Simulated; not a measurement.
A set of 12 reactions (ligand exchange), with CCSD(T)/CBS values in kJ/mol:

| reaction | ΔE |
| --- | --- |
| `[SiH3][SiH2][InH2]` + H–F → `F[SiH2][InH2]` + SiH₄ | -100.0 |
| `[CH3][Mg][Cl]` + H–F → `[CH3][Mg][F]` + HCl | 24.3 |
| `OB(S)Cl` + CH₃OH → `COB(O)S` + HCl | -43.2 |
| `O[Si]S` + `CNC` → `CN(C)[Si]O` + H₂S | -16.0 |
| `OB(S)Cl` + `O[SiH3]` → `[SiH3]OB(S)Cl` + H₂O | -2.6 |
| `B[SiH]1CO1` + `[AsH3]` → `[AsH2][SiH]1CO1` + BH₃ | -43.8 |
| `[SiH3][GeH2][B](Cl)Cl` + H₂Se → `ClB(Cl)[SeH]` + `[SiH3][GeH3]` | -61.2 |
| `C=C[SiH2]S[SiH](F)F` + HCl → `F[SiH](F)S[SiH2]Cl` + `C=C` | -86.2 |
| `[SiH3][CH2][SnH2][Cl]` + `CC[SeH]` → `CC[Se][SiH3]` + `[CH3][SnH2][Cl]` | -56.7 |
| `OB/C=[N]/[GeH3]` + `[SiH3]N[SiH3]` → `OBN([SiH3])[SiH3]` + `C=[N][GeH3]` | -105.7 |
| `O[Si]1(Cl)CO1` + H₂S → `O[Si]1(S)CO1` + HCl | 31.6 |
| `CB(O)[SiH3]` + `OCS` → `CB(O)SCO` + SiH₄ | -104.3 |

Computed with an electronic-structure code on PBE0-D4/def2-TZVP structures; ΔE is electronic, products minus reactants. CBS: MP2 limit from def2 TZ/QZ plus the TZ coupled-cluster correction, frozen cores. This one scheme is used for every species. Functionals use def2-TZVPP. def2 core potentials past Kr. For As, Ge, In, Mg, Se, Sn outer-core shells are correlated without core-valence functions, which leaves a few kJ/mol of doubt a bond. Scalar relativity is left out up to krypton. One conformer a species, not always the lowest.

Task: Give the mean, mean absolute and largest difference (level minus CCSD(T)/CBS, kJ/mol) for: PBE-D4, r2SCAN-D4, ωB97X-V, ωB97M-V, B2PLYP, r2SCAN, PBE0, SCS-MP2/def2-TZVPP, CCSD/def2-TZVPP, MP2/def2-QZVPP, SCS-MP2/def2-QZVPP, HF/CBS(def2), MP2/CBS(def2), CCSD/CBS(def2). (Estimate.)

Result: The calculation gave: 
```json
{"level": "PBE-D4", "mean": "4.4", "mean absolute": "6.7", "largest": "16.5"}
{"level": "r2SCAN-D4", "mean": "0.5", "mean absolute": "3.5", "largest": "10.1"}
{"level": "ωB97X-V", "mean": "0.2", "mean absolute": "2.5", "largest": "-8.6"}
{"level": "ωB97M-V", "mean": "-0.5", "mean absolute": "2.7", "largest": "-11.5"}
{"level": "B2PLYP", "mean": "-0.9", "mean absolute": "4.2", "largest": "-14.8"}
{"level": "r2SCAN", "mean": "0.7", "mean absolute": "4.1", "largest": "10.7"}
{"level": "PBE0", "mean": "3.8", "mean absolute": "5.7", "largest": "10.8"}
{"level": "SCS-MP2/def2-TZVPP", "mean": "-2.6", "mean absolute": "3.8", "largest": "-13.8"}
{"level": "CCSD/def2-TZVPP", "mean": "0.1", "mean absolute": "2.4", "largest": "-6.5"}
{"level": "MP2/def2-QZVPP", "mean": "-3.1", "mean absolute": "3.6", "largest": "-9.5"}
{"level": "SCS-MP2/def2-QZVPP", "mean": "-2.9", "mean absolute": "3.7", "largest": "-13.8"}
{"level": "HF/CBS(def2)", "mean": "-2.9", "mean absolute": "9.0", "largest": "-41.6"}
{"level": "MP2/CBS(def2)", "mean": "-2.9", "mean absolute": "3.7", "largest": "-10.8"}
{"level": "CCSD/CBS(def2)", "mean": "-0.1", "mean absolute": "1.4", "largest": "-5.2"}
```

The largest T1 diagnostic in the set is 0.018, for `B[SiH]1CO1` (customary mark 0.02).

CCSD(T)/CBS is a level of theory with its own doubt, and the functionals carry their triple-zeta basis error, so these figures describe this set and don't rank the functionals.

Wall times of runs on species here (2 to 13 atoms): PBE-D4/def2-TZVPP single point (41 runs), 0.2 to 7.5 s each on 2 to 4 threads, plus one NVIDIA H100 GPU for 3 of the runs; r2SCAN-D4/def2-TZVPP single point (41 runs), 0.45 to 8.5 s each on 2 to 4 threads, plus one NVIDIA H100 GPU for 3 of the runs; wB97X-V/def2-TZVPP single point (41 runs), 0.4 to 13 s each on 2 to 4 threads, plus one NVIDIA H100 GPU for 3 of the runs; CCSD(T)/def2-QZVPP single point (15 runs), 0.75 s to 9 min each on 2 to 4 threads, plus one NVIDIA H100 GPU for 3 of the runs; MP2/def2-QZVPP single point (26 runs), 3.6 to 38 s each on 2 to 4 threads, plus one NVIDIA H100 GPU for 3 of the runs; PBE0-D4/def2-TZVP vibrational analysis (32 runs), 0.8 s to 3.2 min each on 2 to 4 threads. They ran on various AMD EPYC, Arm Neoverse and Intel Xeon processors (where recorded). Some hosts and some GPUs were shared, so the times are rough. The program was a development build.
